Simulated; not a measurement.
Results of a calculation; reference values are marked as such.
Ionisation ladder of thorium, from Th LXXII to Th LXXV. Each ion is in the ground configuration listed by NIST, and IE = E(next ion) - E(this ion). Level of theory: non-relativistic Kohn-Sham, PBE, spin-polarised, spherical densities, point nucleus; open shells are filled with parallel spins first (spin-orbit coupling, left out, can overturn this in heavy ions); relativity is left out, which matters for an element this heavy (a radial shooting solver on a logarithmic mesh with Libxc functionals).

| species | configuration | E (hartree) | IE, Delta-SCF (eV) | -e(HOMO) (eV) | HOMO | <r> HOMO (bohr) | IE, NIST (eV) | kind | error (eV) |
|---|---|---|---|---|---|---|---|---|---|
| Th LXXII | [Ar] 3d1 | -18551.6153 | 8535.9 | 8450.8 | 3d up | 0.133 | 8720 | theory | -184.1 |
| Th LXXIII | [Ar] | -18237.9279 | 8998.8 | 8926.5 | 3p | 0.154 | 9220 | theory | -221.2 |
| Th LXXIV | [Ne] 3s2 3p5 | -17907.2268 | 9142.6 | 9071.0 | 3p down | 0.154 | 9370 | theory | -227.4 |
| Th LXXV | [Ne] 3s2 3p4 | -17571.2410 | 9284.0 | 9213.9 | 3p down | 0.153 | 9540 | theory | -256.0 |

Reference values: NIST Atomic Spectra Database (exp. = measured, semi-emp. = semi-empirical, theory = theoretical value adopted there). The ionisation energy per charge of the ion left behind rises most, in proportion, at Th LXXIII ([Ar]), from 118.55 to 123.27 eV. Relativity is left out here, which matters for elements this heavy. Open shells are spherical and high-spin; term and fine-structure splittings are not resolved.

Time and hardware: 5 timed runs behind this took 0.15 to 7.4 s of wall time each (median 0.16 s), on one thread (processor not recorded).
